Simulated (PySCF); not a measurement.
Here is a job for PySCF.
```python
from pyscf import gto, scf, dft

mol = gto.M(
    atom='''
C    -0.731680   -1.146495    0.581472
N    -0.327490    0.162946    0.124680
C    -1.271750    1.226300    0.360898
C     0.802195    0.365265   -0.457310
O     1.638466   -0.609364   -0.661567
H    -0.932200   -1.114958    1.652420
H     0.046582   -1.878644    0.381684
H    -1.647870   -1.445998    0.072121
H    -0.902759    2.177457   -0.015184
H    -1.462619    1.317661    1.431033
H    -2.217754    0.993372   -0.129839
H     1.044303    1.376954   -0.777019
H     2.464433   -0.361970   -1.105792
''',
    basis='cc-pvdz',
    charge=1,
    spin=0,
    verbose=5,
)

mf = dft.RKS(mol)
mf.xc = 'pbe'
mf = mf.density_fit(auxbasis='def2-universal-jkfit')
mf.kernel()
```

Task: What does this run give for the HOMO-LUMO gap, nuclear repulsion energy, total energy, number of basis functions, Mulliken (on the basis functions themselves) charges in atom order, HOMO energy?

Result: 
The HOMO-LUMO gap comes out as 5.31 eV, the nuclear repulsion energy comes out as 192.5485 Eh and the total energy is -248.563070 Ha. The number of basis functions comes out as 110 and the Mulliken (on the basis functions themselves) charges in atom order is C1 0.01, N2 -0.14, C3 0.02, C4 0.24, O5 -0.04, H6 0.10, H7 0.09, H8 0.10, H9 0.08, H10 0.10, H11 0.10, H12 0.10, H13 0.21. The HOMO energy is -12.36 eV.

Task: Roughly what does it cost on one core?

Result: very roughly 23 core-seconds.
